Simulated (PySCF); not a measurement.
Fm⁷³⁺: ionisation energy

Fm⁷³⁺ [Ar] 3d9 (2D) → Fm⁷⁴⁺ [Ar] 3d8 (3F), as a difference of total energies. Computed with PySCF 2.14 in an even-tempered Gaussian basis (17 s from 24 bohr⁻², ratio 2.5; 13 p from 31 bohr⁻², ratio 2.5; 7 d from 31 bohr⁻², ratio 2.5; 4 f from 120 bohr⁻², ratio 2.7; 3 g from 190 bohr⁻², ratio 2.7), with the spin-free X2C one-electron Hamiltonian (Gaussian nucleus). Correlated levels: outer shells: [Ne] frozen; virtual orbitals above 40 to 60 times the deepest correlated orbital energy dropped. The calculations carry no spin-orbit coupling.

```csv
method,ionisation energy (eV)
UHF,9494.9
LDA,9492.9
PBE,9491.6
PBE0,9493.1
r2SCAN,9491.4
M06,9496.8
revPBE,9491.5
MP2 (outer shells),9496.7
SCS-MP2 (outer shells),9496.4
```

Spin-orbit coupling is strong in these open shells (close to jj coupling). The scalar numbers leave it out and a first-order estimate fails, so it can dominate the gap to the real levels.

Breit and QED terms and the two-electron picture change are absent.

For comparison: 9370 ± 90 eV (theoretical estimate listed by NIST; NIST Atomic Spectra Database, ionization energies).
